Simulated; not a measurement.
Single points on ZrCp2(ox) (C₁₂H₁₀O₄Zr).

```yaml
crystal:
  periodic: [false, false, false]
  atoms:
    - {symbol: Zr, position_ang: [0.050188, 0.001970, -0.002282]}
    - {symbol: C, position_ang: [-1.953485, 0.192317, 1.546033]}
    - {symbol: C, position_ang: [-1.025974, 1.195306, 1.952237]}
    - {symbol: C, position_ang: [0.129965, 0.539009, 2.480567]}
    - {symbol: C, position_ang: [-0.077073, -0.862319, 2.385534]}
    - {symbol: C, position_ang: [-1.359351, -1.082691, 1.792312]}
    - {symbol: H, position_ang: [-2.947022, 0.368316, 1.116002]}
    - {symbol: H, position_ang: [-1.173557, 2.281538, 1.884664]}
    - {symbol: H, position_ang: [1.032665, 1.035220, 2.857535]}
    - {symbol: H, position_ang: [0.639862, -1.640750, 2.674286]}
    - {symbol: H, position_ang: [-1.816613, -2.060512, 1.590277]}
    - {symbol: C, position_ang: [-1.798863, -0.628109, -1.614263]}
    - {symbol: C, position_ang: [-0.599324, -1.179647, -2.150102]}
    - {symbol: C, position_ang: [0.253563, -0.100449, -2.528500]}
    - {symbol: C, position_ang: [-0.419667, 1.118766, -2.232858]}
    - {symbol: C, position_ang: [-1.685976, 0.797864, -1.660003]}
    - {symbol: H, position_ang: [-2.660393, -1.196534, -1.241554]}
    - {symbol: H, position_ang: [-0.357421, -2.247133, -2.234832]}
    - {symbol: H, position_ang: [1.264695, -0.194660, -2.944024]}
    - {symbol: H, position_ang: [-0.015038, 2.127624, -2.384584]}
    - {symbol: H, position_ang: [-2.446904, 1.518362, -1.333476]}
    - {symbol: O, position_ang: [1.652018, 1.274333, 0.005919]}
    - {symbol: C, position_ang: [2.908078, 0.794587, 0.004164]}
    - {symbol: O, position_ang: [3.922012, 1.448758, -0.004354]}
    - {symbol: C, position_ang: [2.908354, -0.788996, 0.013153]}
    - {symbol: O, position_ang: [3.922346, -1.442672, 0.039283]}
    - {symbol: O, position_ang: [1.652903, -1.269518, -0.011156]}
basis:
  gaussian: {orbitals: def2-SVP, initial_orbitals: start.molden}
hamiltonian: {xc: {name: LC-wPBE, parameters: {omega: 0.1/bohr}}}
scf: {omitted_lower_state_checks: [starts]}
output: {orbitals: {seedname: orbitals}}
```

The file start.molden holds the orbitals of an earlier run on this structure, at another level or in another basis.

```sh
$ dft run in.yaml --threads 2 --pin off --events-out ev --progress --plain --max-ram 22528MiB --backend cuda --devices 0, --max-vram 18GiB
```

Shortened log:

```
Functional definition: LC-wPBE
  name "LC-wPBE"
  cite "Vydrov & Scuseria, J. Chem. Phys. 125, 234109 (2006) doi:10.1063/1.2409292"
  cite "Heyd & Scuseria, J. Chem. Phys. 120, 7274 (2004) doi:10.1063/1.1668634"
  cite "Ernzerhof & Perdew, J. Chem. Phys. 109, 3313 (1998) doi:10.1063/1.476928"
  cite "Perdew, Burke & Ernzerhof, Phys. Rev. Lett. 77, 3865 (1996) doi:10.1103/PhysRevLett.77.3865"
  parent pbe
  parameter omega = 0.4/bohr
  exchange = pbe_x_sr(omega) + exact_x_lr(omega)
  correlation = pbe_c
  with omega = 0.1/bohr from the input
these checks for a lower state are left out or cut short: starts
3326 factors; their error is unknown
179 factors; integrals over basis functions are off by at most 2.3e-7 eV
mean field evaluation 1: about -22045.1257 eV, gradient 1.5e1 eV
mean field evaluation 2: about -22045.7369 eV, gradient 5.2e-1 eV
mean field evaluation 4: about -22045.5660 eV, gradient 7.4e-3 eV
mean field evaluation 8: about -22045.5660 eV, gradient 2.1e-5 eV
mean field -22045.56599883 eV, -810.1596074356 hartree, gradient 2.1e-5 eV, S^2 0.000000; 0 other end points of the search recorded, 0 dependent functions left out
reference -22045.56599912 eV, -810.1596074463 hartree; 63, 63 occupied and 242, 242 virtual orbitals, 3326 factors
Total energy: -22045.56599912 eV, -810.1596074463 hartree
Checks for a lower state left out: starts
```

Hardware: 2 threads of AMD EPYC 7R13 on a shared host and a share (18 GiB) of an NVIDIA H100 80GB HBM3. Wall time 3 s, peak host memory 1 GiB.

The first input with `correlation: {method: ccsd_t}` and without the key `hamiltonian` (abridged; 38 s):

```
Functional definition: HF
mean field -21926.97323193 eV, -805.8014036372 hartree, gradient 2.9e-6 eV, S^2 0.000000
16 core orbitals not correlated: weight in the atoms' cores, before any rotation towards them, 1.000 or more for the frozen orbitals, at most 0.000 for the correlated occupied ones
second order -70.57643157 eV of doubles, -0.00000000 eV of singles
cycle   1  -68.81797959 eV  change     1.8e0 eV  update   2.5e-1
cycle   2  -70.88603252 eV  change    -2.1e0 eV  update   9.6e-2
cycle   3  -71.45866207 eV  change   -5.7e-1 eV  update   4.9e-2
cycle   4  -71.50696955 eV  change   -4.8e-2 eV  update   1.7e-2
cycle   5  -71.48786329 eV  change    1.9e-2 eV  update   1.0e-2
cycle   6  -71.48783563 eV  change    2.8e-5 eV  update   4.6e-3
cycle   7  -71.49014727 eV  change   -2.3e-3 eV  update   2.8e-3
cycle   8  -71.48818962 eV  change    2.0e-3 eV  update   1.3e-3
cycle   9  -71.48783119 eV  change    3.6e-4 eV  update   4.3e-4
cycle  10  -71.48891093 eV  change   -1.1e-3 eV  update   2.2e-4
cycle  11  -71.48849491 eV  change    4.2e-4 eV  update   8.9e-5
cycle  12  -71.48842486 eV  change    7.0e-5 eV  update   3.4e-5
perturbative correction -3.21280169 eV, -0.1180682845 hartree
Total energy: -22001.67445848 eV, -808.5466230787 hartree
Checks for a lower state left out: starts
```

As the first input, with `hamiltonian: {xc: pbe, dispersion: d4}` (abridged; 2.4 s):

```
Functional definition: PBE
mean field -22041.52504659 eV, -810.0111051799 hartree, gradient 1.2e-5 eV, S^2 0.000000
Total energy: -22042.50512641 eV, -810.0471224490 hartree
Checks for a lower state left out: starts
```

As the first input, with `hamiltonian: {xc: {name: LC-wPBE, parameters: {omega: 0.15/bohr}}}` (abridged; 2.6 s):

```
Functional definition: LC-wPBE
mean field -22046.79754465 eV, -810.2048659099 hartree, gradient 9.3e-6 eV, S^2 0.000000
Total energy: -22046.79754477 eV, -810.2048659142 hartree
Checks for a lower state left out: starts
```

The first input with `gaussian: {orbitals: def2-TZVP, fitting: {mean_field: def2-universal-jkfit}, initial_orbitals: start.molden}`, `hamiltonian: {xc: {name: B3LYP}, dispersion: d4}` (abridged; 3.1 s):

```
Functional definition: B3LYP
mean field -22088.42492951 eV, -811.7346440875 hartree, gradient 2.3e-5 eV, S^2 0.000000
Total energy: -22089.96859498 eV, -811.7913727472 hartree
Checks for a lower state left out: starts
```

Geometry: PBE-D4/def2-SVP.

In the def2 sets Zr takes a core potential; there is no spin–orbit coupling. B3LYP takes the VWN-RPA correlation. Correlated methods freeze 16 core orbitals; core or outer-core shells of Zr are correlated, in sets that lack core-valence functions. Single mean-field runs in def2-TZVP are fitted with def2-universal-jkfit.
